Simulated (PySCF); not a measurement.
**C3H6N2O2Si: full NMR table**

```yaml
Formula: C3H6N2O2Si
SMILES: N[SiH2]Oc1cnco1
Point_group_of_the_computed_structure: C1
Degrees_of_unsaturation: 3
Carbon_signals: 3
Proton_signals: 4
```

Numbering as in the mapped SMILES `[NH2:1][SiH2:2][O:3][c:4]1[cH:5][n:6][cH:7][o:8]1`. Each H is labelled by its parent atom.

- geometry from GFN2-xTB
- NMR shieldings at PBE0/pcSseg-1/GIAO
- code: PySCF 2.14.0 with density-fitted response routines
- in vacuum, rapidly exchanging positions averaged, relativity neglected, a single conformation

Referencing at the same level of theory: ¹H (σ = 31.72 ppm) and ¹³C (σ = 186.93 ppm) and ²⁹Si (σ = 349.16 ppm) vs TMS; ¹⁵N (σ = 267.73 ppm) against NH3; ¹⁷O (σ = 336.08 ppm) vs H2O.

```tsv
carbon	δC, type	δH (multiplicity)	HMBC from (2–3 bonds)	span of the C tensor (ppm)
C4	162.9, C	–	H(C7), H(C5), H(Si2)	120
C5	108.3, CH	6.53 (m)	H(C7)	112
C7	143.6, CH	7.12 (m)	H(C5)	123
```

Other nuclei:
```
 atoms  nucleus                           environment  δ (ppm)  σ (ppm)
H(Si2)       ¹H  hydrogen on a silicon bonded to N, O     5.52    26.20
 H(N1)       ¹H   hydrogen on a nitrogen bonded to Si     0.29    31.43
   Si2     ²⁹Si           silicon bonded to N, O, 2 H    -24.9    374.1
    N6      ¹⁵N    pyridine-type nitrogen of an azole    307.9    -40.2
    N1      ¹⁵N            nitrogen bonded to Si, 2 H      9.5    258.2
    O8      ¹⁷O                  aromatic ring oxygen    313.7     22.4
    O3      ¹⁷O                oxygen bonded to C, Si     93.6    242.5
```

1. Carbon types of the structure: 1 × C, 2 × CH, leaving 4 H on heteroatoms.
2. δC 162.9: aromatic carbon bearing oxygen; the electronegative substituent deshields the carbon that carries it.
3. δC 143.6: aromatic CH between two ring heteroatoms.
4. δC 108.3: aromatic CH next to a ring nitrogen; π donation from the O or N substituent raises the electron density at positions ortho and para to it.
5. δH 7.12: hydrogen on an aromatic CH between two ring heteroatoms; aromatic region.
6. δH 0.29: hydrogen on a nitrogen bonded to Si; exchangeable, gas-phase position.

Exchangeable OH/NH protons stand at their gas-phase positions; hydrogen bonding in a real sample shifts them, mostly to higher δ. Shifts are as computed. Against solution values, carbons near 30 ppm lie about +3 ppm off and those near 130 ppm about +5 ppm. Of 1211 compounds with measured shifts, 218 miss one by over three times the rms of a fit or turn the order of signals round; such compounds aren't used in these exercises. Unscaled 17O shifts of doubly bonded oxygen tend to come out too high, by tens of ppm or more. Experimental scales use liquid or dissolved standards, which lie at an offset from isolated NH3 (liquid NH3: subtract about 20 ppm) and H2O (liquid H2O: subtract about 36 ppm). Unscaled 15N shifts of sp2 nitrogen come out 20 to 40 ppm too high even then. No couplings were computed; multiplicities are counted from neighbouring protons, with m where these are inequivalent, close in shift, in a saturated or five-membered ring or joined by F or P, and br s for small geminal =CH2 splittings.

Timing: the PBE0/pcSseg-1 NMR shielding run behind this (14 atoms in its input) took 41 s of wall time on one thread of Arm Neoverse N1, with a peak memory of 0.77 GiB. The host was shared with other jobs, which can slow a run.
